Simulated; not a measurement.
`O=C[SiH]1[BH][AlH]1`. Charge 0, multiplicity 1.

| atom | x (Å) | y (Å) | z (Å) |
| --- | --- | --- | --- |
| O1 | 1.241 | 0.457 | 2.306 |
| C2 | 0.670 | 0.299 | 1.280 |
| Si3 | -0.450 | 1.256 | 0.133 |
| B4 | -0.898 | 0.184 | -1.318 |
| Al5 | 0.136 | -1.458 | -0.774 |
| H6 | 0.846 | -0.834 | 0.789 |
| H7 | -0.701 | 2.622 | 0.661 |
| H8 | -1.580 | 0.401 | -2.267 |
| H9 | 0.736 | -2.926 | -0.809 |

List the harmonic frequencies (cm⁻¹, unscaled) at PBE0-D4/def2-TZVP. (An estimate is asked.)

The calculation gave: 77, 152, 226, 293, 375, 391, 425, 493, 618, 644, 653, 725, 730, 756, 845, 1464, 1636, 1923, 1938, 2216, 2691.

Is this a minimum?

Yes, all 21 modes are real.

Give the ideal-gas thermochemistry at 298.15 K and 1 bar (rigid rotor, harmonic oscillator; point group Cs, symmetry number 1).

Zero-point energy 115.3 kJ/mol; H(298) − E = 136.5 kJ/mol; entropy 346.1 J/(mol·K), of which translation 166.0, rotation 114.1, vibration 65.9; G(298) − E = 33.4 kJ/mol. Modes under 100 cm⁻¹ are hindered rotations or soft bends, so the harmonic entropy is rough.

Rotational constants (cm⁻¹)?

0.1491, 0.08388, 0.05369.

Wall-clock times of runs on this molecule (9 atoms): PBE0-D4/def2-TZVP relaxation, 59 s; PBE0-D4/def2-TZVP vibrational analysis, 2.8 min. They ran on 2 threads of Arm Neoverse V2. The hosts were shared, so the times are rough. The program was a development build.
